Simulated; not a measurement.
All-electron atom: Fr2+ in [Hg] 6p5.

Method: scalar-relativistic Kohn-Sham, PBEsol, spin-unpolarised, spherical densities, finite nucleus; Fermi nuclear charge, rms radius 5.6951 fm; hard spherical wall at 6 bohr; computed with a radial shooting solver on a logarithmic mesh with Libxc functionals.

Energy parts (eV):
part                       energy
total                  -659638.65
kinetic                 758694.46
electron-nucleus      -1655133.36
Hartree                 248259.80
exchange-correlation    -11459.55

Orbitals (lengths in bohr, moments of r in powers of bohr):
| orbital | occ. | eigenvalue (eV) | <1/r> |
|---|---|---|---|
| 1s | 2 | -101291.6 | 111.3 |
| 2s | 2 | -18545.98 | 26.20 |
| 2p | 6 | -15689.83 | 22.50 |
| 3s | 2 | -4587.024 | 9.694 |
| 3p | 6 | -3781.637 | 8.637 |
| 3d | 10 | -3019.940 | 8.064 |
| 4s | 2 | -1121.579 | 4.207 |
| 4p | 6 | -857.8106 | 3.747 |
| 4d | 10 | -571.4088 | 3.380 |
| 4f | 14 | -260.4370 | 3.019 |
| 5s | 2 | -237.6453 | 1.842 |
| 5p | 6 | -159.6052 | 1.590 |
| 5d | 10 | -73.6350 | 1.274 |
| 5f | 0 | -6.4933 | 0.5644 |
| 6s | 2 | -43.8398 | 0.7493 |
| 6p | 5 | -26.7940 | 0.5958 |
| 6d | 0 | -10.5132 | 0.4136 |
| 7s | 0 | -10.4748 | 0.3677 |

The highest occupied level is 6p at -26.794 eV. The density falls to 0.001 e/bohr^3 at r = 3.95 bohr. Summed over all electrons, <r^2> = 56.73 bohr^2, which gives a Langevin (diamagnetic) susceptibility term of -44.9 x 10^-6 cm^3/mol. The pressure on the wall is 0.376 GPa.

Run time: the calculation behind this took 0.16 s on one thread (processor not recorded).
